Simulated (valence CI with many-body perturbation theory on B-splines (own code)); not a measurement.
Valence orbitals of Mt104+

Level of theory: configuration interaction combined with many-body perturbation theory (CI+MBPT): three valence electrons over a frozen Dirac-Fock core [He], radial functions for each j: 11 s, 11 p, 9 d, 7 f, 5 g, 2 h, 1 i, with the one-electron correlation potential Σ1, the two-electron term Σ2, the three-electron term Σ3, Breit, model QED; selected CI, second order for the rest (own B-spline code, finite nucleus).

The last digits are not significant, and no measured levels were compared; by estimate large intervals hold to a few tenths of a per cent, small ones and those within an open d or f shell to about a per cent.

These are the spectroscopic orbitals of the CI (the correlating ones are not listed), shaped by the core and the other valence electrons. h is the expectation value of the core's Dirac-Fock operator, without the valence repulsion; Σ1 is computed up to l = 3 at one energy for each symmetry, that of its lowest orbital but kept below the first core excitation, so for empty shells it is not the orbital's own correlation shift; Breit and QED include the response of the core.

| Orbital | h (hartree) | Σ1 (cm⁻¹) | Breit (cm⁻¹) | QED (cm⁻¹) | ⟨r⟩ (bohr) |
| --- | --- | --- | --- | --- | --- |
| 2s1/2 | -1877.5 | -2477 | 537647 | 784139 | 0.04127 |
| 3s1/2 | -786.21 | -692 | 142685 | 220155 | 0.1011 |
| 4s1/2 | -423.7 | -276 | 54166 | 87715 | 0.1899 |
| 5s1/2 | -263.31 | -136 | 26381 | 43140 | 0.3071 |
| 2p1/2 | -1865.9 | -9949 | 1125707 | 179769 | 0.03211 |
| 3p1/2 | -783.34 | -2472 | 277109 | 37778 | 0.09239 |
| 4p1/2 | -422.6 | -959 | 100293 | 14339 | 0.1814 |
| 5p1/2 | -262.79 | -467 | 48359 | 6929 | 0.2989 |
| 2p3/2 | -1492.8 | -2407 | 205621 | 146106 | 0.04407 |
| 3p3/2 | -672.08 | -633 | 63101 | 39159 | 0.1101 |
| 4p3/2 | -376.63 | -255 | 40737 | 15884 | 0.2051 |
| 5p3/2 | -239.71 | -127 | 20648 | 7954 | 0.3287 |
| 3d3/2 | -671.17 | -259 | 7840 | 3369 | 0.09160 |
| 4d3/2 | -376.25 | -119 | 4422 | 2380 | 0.1868 |
| 5d3/2 | -239.51 | -63.0 | 1976 | 1407 | 0.3107 |
| 3d5/2 | -647.07 | -169 | 2154 | 11874 | 0.09682 |
| 4d5/2 | -365.94 | -76.2 | 1239 | 5802 | 0.1933 |
| 5d5/2 | -234.22 | -40.1 | 610 | 3134 | 0.3185 |
| 4f5/2 | -365.9 | -16.6 | 43.1 | -1119 | 0.1651 |
| 5f5/2 | -234.21 | -9.8 | 36.2 | -506 | 0.2905 |
| 4f7/2 | -361.13 | -14.0 | 13.1 | 1201 | 0.1686 |
| 5f7/2 | -231.75 | -8.1 | 11.1 | 678 | 0.2944 |
| 5g7/2 | -231.74 |  | 0.2 | -396 | 0.2565 |
| 5g9/2 | -230.31 |  | 0.1 | 316 | 0.2591 |

Among the shells of the start configuration 2s2 2p1, Σ1 is largest in size for 2p1/2, where it is 0.0024 % of h.

Lowest root of each symmetry, sizes in configuration state functions:

| J | Parity | Roots | Reference | Variational | Second order | Change by selected CI (cm⁻¹) | Change by second order (cm⁻¹) |
| --- | --- | --- | --- | --- | --- | --- | --- |
| 1/2 | even | 16 | 50 | 9771 | 3823 | -45205 | 0 |
| 3/2 | even | 19 | 70 | 16855 | 13567 | -22969 | 0 |
| 5/2 | even | 14 | 66 | 18768 | 21075 | -24612 | -1 |
| 7/2 | even | 4 | 41 | 10500 | 19316 | -14548 | -2 |
| 9/2 | even | 2 | 23 | 8746 | 13137 | -14564 | -2 |
| 1/2 | odd | 15 | 48 | 9688 | 5575 | -40317 | 0 |
| 3/2 | odd | 21 | 72 | 18123 | 12351 | -26914 | 0 |
| 5/2 | odd | 12 | 62 | 18058 | 17866 | -22002 | -2 |
| 7/2 | odd | 5 | 43 | 11664 | 22352 | -17457 | -3 |
| 9/2 | odd | 1 | 20 | 5627 | 5340 | -9481 | -3 |

Timing: the calculation behind this took 92 s of wall time on one thread of Intel Xeon Platinum 8488C (Sapphire Rapids). The host was shared, so the time is rough.
